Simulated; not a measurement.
Ag(CO)Br (AgCBrO), relaxed as a singlet with RKS PBE0-D4/def2-SVP, starting from the GFN2-xTB geometry. Force threshold 0.02 eV/Å.

In the def2 sets Ag takes a core potential; there is no spin–orbit coupling.

Start:

```xyz
4

Ag   -0.3906   -0.5663   -0.0275
C     0.6981    1.0685   -0.0167
O     1.3589    1.9869    0.0208
Br   -1.6665   -2.4891    0.0234
```

(1) Estimate the energy that the relaxation releases and the steps that it takes.

(2) Does the start keep its bonding?

(3) Predict the relaxed structure.

## Answers

(1) 0.06 eV, in 5 steps; 7 s on 4 threads of Arm Neoverse V2 on a shared host. No frequencies were taken in this run, so the end may be a saddle point.

(2) By distances, no bond broke or formed. The bond that changes most is Ag1–Br4, from 2.31 to 2.39 Å (atoms count from 1).

(3) 
```xyz
4

Ag   -0.393   -0.570   -0.013
C     0.735    1.101   -0.010
O     1.374    2.028    0.009
Br   -1.716   -2.559    0.014
```
Bond lengths: 1 × Ag–C 2.02 Å; 1 × C–O 1.13 Å; 1 × Ag–Br 2.39 Å.
